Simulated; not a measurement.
Species: Pr IV. Configuration: [Xe] 4f2 (the NIST ground configuration). All-electron calculation, scalar-relativistic Kohn-Sham, PBE, spin-polarised, spherical densities, point nucleus; open shells are filled with parallel spins first (spin-orbit coupling, left out, can overturn this in heavy ions). Program: a radial shooting solver on a logarithmic mesh with Libxc functionals.

Local quantities along the radius. ELF = 1/(1 + alpha^2) is the electron localisation function; alpha = (tau - tau_W)/tau_unif compares the Pauli kinetic energy density with that of the uniform gas (summed over spins); s = |grad rho|/(2 (3 pi^2)^(1/3) rho^(4/3)) is the reduced gradient; -r V(r) is the screened charge that the Kohn-Sham potential of spin up presents (atomic units). tau is taken from the large components.

r (bohr),ELF,alpha,s,-r V(r)
0.001127,0.999,0.02393,0.7734,58.69
0.001291,0.999,0.02417,0.7261,58.63
0.001479,0.999,0.02456,0.6854,58.57
0.001708,0.999,0.02517,0.6488,58.49
0.001957,0.999,0.02596,0.6198,58.41
0.002261,0.999,0.02708,0.5943,58.31
0.00259,0.999,0.02844,0.5748,58.20
0.002967,0.999,0.03018,0.5594,58.08
0.003427,0.999,0.03254,0.5474,57.93
0.003926,0.999,0.03539,0.5397,57.77
0.004498,0.998,0.03905,0.5356,57.58
0.005195,0.998,0.04408,0.5352,57.36
0.005951,0.997,0.05033,0.5384,57.12
0.006818,0.997,0.05861,0.5454,56.84
0.007874,0.995,0.07055,0.5570,56.51
0.009021,0.993,0.08619,0.5720,56.16
0.01042,0.988,0.1098,0.5926,55.74
0.01194,0.980,0.1421,0.6162,55.29
0.01368,0.965,0.1898,0.6435,54.78
0.01579,0.934,0.2665,0.6747,54.19
0.01809,0.875,0.3773,0.7025,53.55
0.02073,0.773,0.5426,0.7219,52.85
0.02394,0.615,0.7917,0.7202,52.03
0.02743,0.461,1.081,0.6818,51.16
0.03143,0.356,1.344,0.5981,50.20
0.03629,0.324,1.446,0.4740,49.09
0.04158,0.367,1.315,0.3629,47.96
0.04802,0.479,1.043,0.2931,46.67
0.05502,0.608,0.8033,0.2824,45.34
0.06303,0.705,0.6472,0.3129,43.90
0.07279,0.747,0.5824,0.3718,42.25
0.0834,0.723,0.6192,0.4365,40.59
0.09555,0.626,0.7726,0.4902,38.81
0.1103,0.464,1.075,0.4976,36.83
0.1264,0.349,1.366,0.4232,34.87
0.146,0.351,1.359,0.2923,32.74
0.1673,0.473,1.057,0.2193,30.71
0.1916,0.634,0.7606,0.2366,28.65
0.2213,0.739,0.5947,0.3251,26.44
0.2536,0.749,0.5789,0.4479,24.36
0.2905,0.644,0.7437,0.5863,22.30
0.3355,0.376,1.289,0.6665,20.16
0.3844,0.208,1.952,0.5147,18.16
0.4404,0.273,1.633,0.2422,16.32
0.5086,0.553,0.8996,0.1761,14.47
0.5827,0.727,0.6129,0.2725,12.78
0.6729,0.744,0.5863,0.4223,11.08
0.7709,0.647,0.7383,0.5700,9.638
0.8832,0.457,1.089,0.6802,8.368
1.02,0.297,1.538,0.6671,7.222
1.169,0.308,1.500,0.5438,6.353
1.339,0.480,1.041,0.4864,5.671
1.546,0.683,0.6805,0.5744,5.079
1.772,0.761,0.5610,0.7671,4.619
2.03,0.740,0.5933,1.066,4.236
2.344,0.616,0.7896,1.555,3.902
2.685,0.397,1.232,2.298,3.685
3.101,0.154,2.341,3.671,3.570
3.553,0.037,5.099,6.128,3.474
4.071,0.005,13.49,11.06,3.341
4.701,0.000,48.31,22.64,3.204
5.386,0.000,208.8,48.93,3.111

On this mesh the ELF has minima near r = 0.036, 0.13, 0.38, 1.0 bohr, which separate the shells, and maxima near 0.073 (0.75), 0.25 (0.75), 0.67 (0.74), 1.8 (0.76).

Run time: the calculation behind this needed 0.34 s on one thread (processor not recorded).
